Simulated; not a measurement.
```yaml
crystal:
  periodic: [false, false, false]
  atoms:
    - {symbol: Cd, position_ang: [0.774833, -2.217767, 1.652594]}
    - {symbol: Cd, position_ang: [-5.811447, 0.193765, 0.654149]}
    - {symbol: Cd, position_ang: [4.822972, 1.019948, 0.131002]}
    - {symbol: Cd, position_ang: [-1.374002, -0.015916, 2.594524]}
    - {symbol: Cd, position_ang: [-0.828786, -1.603819, -1.950087]}
    - {symbol: Cd, position_ang: [-0.746167, 2.004638, -1.685687]}
    - {symbol: Cd, position_ang: [0.634480, -3.915772, -1.744914]}
    - {symbol: Cd, position_ang: [-2.981589, 0.192760, -0.169632]}
    - {symbol: Cd, position_ang: [1.205572, 1.254505, 1.172161]}
    - {symbol: Te, position_ang: [-1.592989, 2.448828, 1.060880]}
    - {symbol: Te, position_ang: [1.936414, -0.455594, -1.227721]}
    - {symbol: Te, position_ang: [-2.063030, -2.311293, 1.036020]}
    - {symbol: Te, position_ang: [1.843204, 2.764098, -2.336583]}
    - {symbol: Te, position_ang: [2.851402, -2.931085, -0.020343]}
    - {symbol: Te, position_ang: [2.719821, 3.463333, 0.188079]}
    - {symbol: Te, position_ang: [1.219950, -0.228135, 3.604248]}
    - {symbol: Te, position_ang: [-2.610628, 0.337525, -2.958679]}
basis:
  gaussian: {orbitals: def2-SVP, fitting: {mean_field: def2-universal-jkfit}}
total_charge: 1
magnetization: {spin_polarized: true, initial_magnetization: 3}
hamiltonian: {xc: {name: M06-2X}, dispersion: d3bj}
output: {forces: true}
```

```sh
$ dft run in.yaml --threads 2 --pin off --events-out ev --progress --plain --max-ram 32768MiB --backend cuda --devices 0, --max-vram 18GiB
```

It prints (some lines left out):

```
Error: YAML parse error: error: line 25 column 19: hamiltonian.xc: no functional is named "M06-2X"; the names, which are not case-sensitive, are SVWN5, SPW92, PBE, PBE0, PBEsol, revPBE, revPBE0, RPBE, rPW86-PBE, HSE06, wPBEh, LC-wPBE, HISS, HF, BLYP, B3LYP, B3LYP5, BHLYP, CAM-B3LYP, r2SCAN, r2SCANh, r2SCAN0, r2SCAN50, B97, wB97, wB97X, wB97X-V, B97M-V, wB97M-V, B2PLYP, B2GP-PLYP, PBE0-DH, PBE-QIDH
23 | total_charge: 1
24 | magnetization: {spin_polarized: true, initial_magnetization: 3}
25 | hamiltonian: {xc: {name: M06-2X}, dispersion: d3bj}
26 | output: {forces: true}
```

In this input the method's name isn't one that the program takes here. The program refused the input.

The run behind this (17 atoms in its input) lasted 0.05 s of wall time on one NVIDIA H100 GPU, with 2 threads of AMD EPYC 7R13. The host and GPU were shared, and the program was a development build.
